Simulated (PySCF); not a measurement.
In(Cl)2(NHMe) (CH4Cl2InN), SMILES C[NH][In]([Cl])[Cl].

Geometry: r2SCAN-D4/def2-SVP. The structure was generated by enumeration; whether it is a known compound was not checked. The def2 effective core potentials stand for the cores of In; spin–orbit coupling is left out. Other conformers were not sampled.

Method: PBE/def2-TZVP (PySCF).

The molecule is in vacuum.

total energy: -1205.47178 hartree
highest occupied level: -5.93 eV
lowest empty level: -3.11 eV
orbital gap: 2.82 eV
dipole moment: 3.26 D
quadrupole, principal values (traceless, Buckingham form, about the centre of nuclear charge): -6.66, 1.63, 5.03 D·Å
mean static polarisability: 85.2 bohr³ (12.63 Å³)
polarisability, principal values: 57.5, 89.7, 108.5 bohr³
